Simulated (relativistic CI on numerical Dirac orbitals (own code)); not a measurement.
Crystal-field levels of No4+, 5f12

Calculated by Dirac-Coulomb-Breit CI, separate exchange-only KLI orbitals for each configuration, QED by a radiative potential, valence Slater integrals scaled by 0.7, one configuration in a parametric crystal field (own radial code).

Field parameters in Wybourne normalisation. The field is a parameter set, without covalency.

S and J are read from ⟨S²⟩ = S(S + 1) and ⟨J²⟩ = J(J + 1) of each level; they are not fictitious spins.

D3h, B20 = -50, B40 = -1840, B60 = -1310, B66 = 1350 cm⁻¹, the lowest 10 levels:

| E (cm⁻¹) | Degeneracy | S | J |
| --- | --- | --- | --- |
| 0.0 | 1 | 0.97 | 5.99 |
| 74.9 | 2 | 0.97 | 5.99 |
| 210 | 1 | 0.98 | 6.00 |
| 266 | 1 | 0.97 | 6.00 |
| 276 | 2 | 0.97 | 5.99 |
| 391 | 2 | 0.97 | 6.00 |
| 407 | 1 | 0.97 | 6.00 |
| 653 | 2 | 0.97 | 5.97 |
| 800 | 1 | 0.97 | 5.99 |
| 3251 | 2 | 0.74 | 4.05 |

D4h, B20 = 3430, B40 = 8100, B44 = 4240, B60 = 910, B64 = 1210 cm⁻¹, the lowest 16 levels:

| E (cm⁻¹) | Degeneracy | Irrep | S | J |
| --- | --- | --- | --- | --- |
| 0.0 | 1 | A1 | 0.96 | 5.82 |
| 102 | 2 | E | 0.96 | 5.87 |
| 132 | 1 | B2 | 0.96 | 5.86 |
| 581 | 1 | A2 | 0.97 | 5.90 |
| 1324 | 2 | E | 0.95 | 5.84 |
| 1475 | 1 | A1 | 0.94 | 5.77 |
| 1785 | 1 | B1 | 0.97 | 5.98 |
| 1893 | 2 | E | 0.97 | 5.95 |
| 3226 | 1 | B2 | 0.91 | 5.51 |
| 3338 | 1 | B1 | 0.94 | 5.69 |
| 3761 | 2 | E | 0.74 | 4.20 |
| 4580 | 1 | B2 | 0.81 | 4.79 |
| 5011 | 1 | B1 | 0.79 | 4.41 |
| 5150 | 1 | A1 | 0.77 | 4.30 |
| 5474 | 1 | A2 | 0.78 | 4.14 |
| 5743 | 2 | E | 0.77 | 4.24 |

C2v, B20 = -740, B22 = -1170, B40 = 1170, B42 = 1090, B44 = 670, B60 = 2400, B62 = -1280, B64 = -30, B66 = -1860 cm⁻¹, the lowest 16 levels:

```csv
E (cm⁻¹),Degeneracy,S,J
0.0,1,0.98,5.99
44.0,1,0.97,5.99
320,1,0.97,5.98
509,1,0.97,5.98
515,1,0.97,5.96
554,1,0.97,5.97
682,1,0.97,5.96
746,1,0.97,5.99
903,1,0.97,5.98
1246,1,0.97,5.98
1290,1,0.97,5.97
1603,1,0.97,5.97
1612,1,0.97,5.99
3217,1,0.72,4.03
3712,1,0.74,4.02
3798,1,0.75,4.03
```

The next free-ion level lies 3073 cm⁻¹ above the lowest; the field splits the ground level into components whose J stays near 6 as long as their spread is small against that gap.

Levels of this model without a field, named by their leading LS term (the scale mimics covalency, so terms lie below those of the real free ion): 3H_6 0, 3F_4 3073, 1D_2 12888, 3H_5 17492, 3F_4 20990, 3F_3 21812, 3P_0 28868, 3P_2 31101 cm⁻¹.
